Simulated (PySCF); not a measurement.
Gas-phase reaction: GeF3 + H2O + F → GeHF3 + HOF

Computed with PySCF and rigid-rotor harmonic-oscillator thermochemistry at 1 bar. † marks an energy on the PBE0/def2-TZVP geometry and frequencies; other levels use their own. MP2 freezes the core. 6-31G* has spherical d functions here. Open shells (unrestricted): GeF3 (multiplicity 2), F (multiplicity 2); the rest are closed-shell singlets. Spin-orbit splitting is ignored; it lowers the true energy and changes the entropy of F. Ge: all electrons, no relativistic terms. GeF3, GeHF3: computed as isolated molecules; such fragments, hydroxides, amides, oligomers or adducts are transient or little studied in the gas. MP2 isn't extrapolated to the basis-set limit.

| level | ΔH°(298 K), kJ |
|---|---|
| BLYP/def2-TZVP† | -86 |
| HF/6-31G* | 79 |
| HF/def2-TZVP† | 98 |
| MP2/def2-SVP† | -75 |
| PBE/def2-TZVP† | ___ |
| PBE0/def2-TZVP | ___ |
| LDA/def2-TZVP† | ___ |

Task: What belongs in the gaps?

Result: 
- PBE/def2-TZVP†, ΔH°(298 K), kJ: -101
- PBE0/def2-TZVP, ΔH°(298 K), kJ: -69
- LDA/def2-TZVP†, ΔH°(298 K), kJ: -176
